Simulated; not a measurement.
All-electron atom: Eu in [Kr] 4d10 4f7 5s2 5p5 6s2 5d1 (not the ground configuration). All-electron calculation, Dirac Kohn-Sham, PBEsol, spin-unpolarised, spherical densities, finite nucleus; open shells fill j = l - 1/2 first; Fermi nuclear charge, rms radius 5.1115 fm. Program: a radial shooting solver on a logarithmic mesh with Libxc functionals.

Normalised radial functions P(r) = r R(r) (large component), r in bohr:

| r | 5p1/2 | 5p3/2 | 6s1/2 |
|---|---|---|---|
| 0.001087 | 0.0030 | 0.0007 | 0.0136 |
| 0.001715 | 0.0052 | 0.0016 | 0.0195 |
| 0.002728 | 0.0094 | 0.0039 | 0.0274 |
| 0.004339 | 0.0176 | 0.0090 | 0.0367 |
| 0.0069 | 0.0335 | 0.0205 | 0.0453 |
| 0.01097 | 0.0630 | 0.0444 | 0.0480 |
| 0.01731 | 0.1117 | 0.0877 | 0.0357 |
| 0.02754 | 0.1778 | 0.1531 | -0.0013 |
| 0.0438 | 0.2208 | 0.2092 | -0.0551 |
| 0.06965 | 0.1418 | 0.1625 | -0.0741 |
| 0.1108 | -0.1234 | -0.0749 | 0.0076 |
| 0.1748 | -0.3187 | -0.3029 | 0.1099 |
| 0.278 | 0.0171 | -0.0458 | 0.0050 |
| 0.4421 | 0.4763 | 0.4438 | -0.1630 |
| 0.7031 | -0.0250 | 0.0712 | 0.0547 |
| 1.118 | -0.8445 | -0.7610 | 0.2624 |
| 1.764 | -0.7760 | -0.8045 | -0.0732 |
| 2.806 | -0.2594 | -0.3082 | -0.5100 |
| 4.463 | -0.0299 | -0.0429 | -0.4926 |
| 7.098 | -0.0008 | -0.0014 | -0.1819 |
| 11.29 | 0.0000 | 0.0000 | -0.0228 |

5p1/2: eigenvalue -28.557 eV, 3 radial nodes at r = 0.0919, 0.274, 0.694 bohr, <r> = 1.55 bohr, 90 % of the charge inside 2.27 bohr. 5p3/2: eigenvalue -24.634 eV, 3 radial nodes at r = 0.0986, 0.289, 0.730 bohr, <r> = 1.64 bohr, 90 % of the charge inside 2.41 bohr. 6s1/2: eigenvalue -4.074 eV, 5 radial nodes at r = 0.0272, 0.108, 0.281, 0.654, 1.65 bohr, <r> = 4.05 bohr, 90 % of the charge inside 5.95 bohr.

Run time: the run behind this took 0.23 s on one thread (processor not recorded).
